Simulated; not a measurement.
`C[S][Ge][NH2]` + `O[SiH](S)S` → `CS[SiH](O)S` + `[NH2][Ge][SH]`  (substitution at a C–S bond)

Isolated molecules relaxed with PBE0-D4/def2-TZVP; ΔE leaves out vibrations. CBS: MP2 limit from def2 TZ/QZ plus the TZ coupled-cluster correction, frozen cores. Functionals use def2-TZVPP. B3LYP here is the variant with VWN-RPA as its local correlation; programs differ in this. For Ge outer-core shells are correlated without core-valence functions, which leaves a few kJ/mol of doubt a bond. Scalar relativity is left out up to krypton. One conformer a species, not always the lowest.

| level | ΔE (kcal/mol) | difference from CCSD(T)/CBS |
| --- | --- | --- |
| PBE-D4 | -1.3 | -0.1 |
| r2SCAN-D4 | -1.4 | -0.2 |
| PBE0-D4 | -1.4 | -0.2 |
| B3LYP-D4 | -1.5 | -0.3 |
| ωB97X-V | -1.6 | -0.4 |
| ωB97M-V | -1.6 | -0.4 |
| B2PLYP | -1.3 | -0.1 |
| PBE | -1.2 | 0.0 |
| r2SCAN | -1.3 | -0.1 |
| PBE0 | -1.3 | -0.1 |
| B3LYP | -1.4 | -0.2 |
| HF/def2-TZVPP | -1.8 | -0.6 |
| MP2/def2-TZVPP | -1.2 | 0.0 |
| SCS-MP2/def2-TZVPP | -1.3 | -0.1 |
| CCSD/def2-TZVPP | -1.4 | -0.2 |
| CCSD(T)/def2-TZVPP | -1.3 | -0.1 |
| HF/def2-QZVPP | -1.8 | -0.6 |
| MP2/def2-QZVPP | -1.1 | 0.1 |
| SCS-MP2/def2-QZVPP | -1.3 | -0.1 |
| HF/CBS(def2) | -1.8 | -0.6 |
| MP2/CBS(def2) | -1.1 | 0.1 |
| CCSD/CBS(def2) | -1.3 | -0.1 |
| CCSD(T)/CBS | -1.2 | 0 |

Largest T1 diagnostic among the species: 0.014.

CCSD(T)/CBS has its own doubt, a few kJ/mol and more with outer-core shells, so smaller differences from it don't rank the levels.

Wall-clock times of runs on species here (6 to 11 atoms): PBE-D4/def2-TZVPP single point (4 runs), 0.95 to 3.1 s each; B97M-V/def2-TZVPP single point (2 runs), 3 to 9.5 s each; MP2/def2-QZVPP single point (3 runs), 5.5 to 25 s each; PBE0-D4/def2-TZVP vibrational analysis (2 runs), 29 s to 1.8 min each. They ran on 2 to 4 threads of various AMD EPYC and Arm Neoverse processors. The hosts were shared with other jobs. The program was a development build.
